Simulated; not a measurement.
Species: Np III. Configuration: [Rn] 5f5. Method: Dirac Kohn-Sham, BLYP, spin-unpolarised, spherical densities, finite nucleus; open shells fill j = l - 1/2 first; Fermi nuclear charge, rms radius 5.7436 fm; computed with a radial shooting solver on a logarithmic mesh with Libxc functionals.

Spin-orbit splittings of the eigenvalues, e(l+1/2) - e(l-1/2), with zeta = 2 splitting/(2l+1) and mean radii in bohr:

[
 {"shell": "2p", "occ.": "6", "splitting (eV)": "4040", "zeta (eV)": "2693", "<r> j=l-1/2": "0.04494", "<r> j=l+1/2": "0.05530"},
 {"shell": "3p", "occ.": "6", "splitting (eV)": "933.3", "zeta (eV)": "622.2", "<r> j=l-1/2": "0.1359", "<r> j=l+1/2": "0.1545"},
 {"shell": "3d", "occ.": "10", "splitting (eV)": "188.3", "zeta (eV)": "75.33", "<r> j=l-1/2": "0.1332", "<r> j=l+1/2": "0.1387"},
 {"shell": "4p", "occ.": "6", "splitting (eV)": "244.7", "zeta (eV)": "163.1", "<r> j=l-1/2": "0.3126", "<r> j=l+1/2": "0.3494"},
 {"shell": "4d", "occ.": "10", "splitting (eV)": "44.86", "zeta (eV)": "17.95", "<r> j=l-1/2": "0.3456", "<r> j=l+1/2": "0.3566"},
 {"shell": "4f", "occ.": "14", "splitting (eV)": "11.80", "zeta (eV)": "3.371", "<r> j=l-1/2": "0.3449", "<r> j=l+1/2": "0.3503"},
 {"shell": "5p", "occ.": "6", "splitting (eV)": "58.64", "zeta (eV)": "39.09", "<r> j=l-1/2": "0.6793", "<r> j=l+1/2": "0.7590"},
 {"shell": "5d", "occ.": "10", "splitting (eV)": "8.682", "zeta (eV)": "3.473", "<r> j=l-1/2": "0.8492", "<r> j=l+1/2": "0.8777"},
 {"shell": "5f", "occ.": "5", "splitting (eV)": "0.8848", "zeta (eV)": "0.2528", "<r> j=l-1/2": "1.455", "<r> j=l+1/2": "1.509"},
 {"shell": "6p", "occ.": "6", "splitting (eV)": "9.185", "zeta (eV)": "6.123", "<r> j=l-1/2": "1.632", "<r> j=l+1/2": "1.879"}
]

Time and hardware: the run behind this took 0.17 s on one thread (processor not recorded).
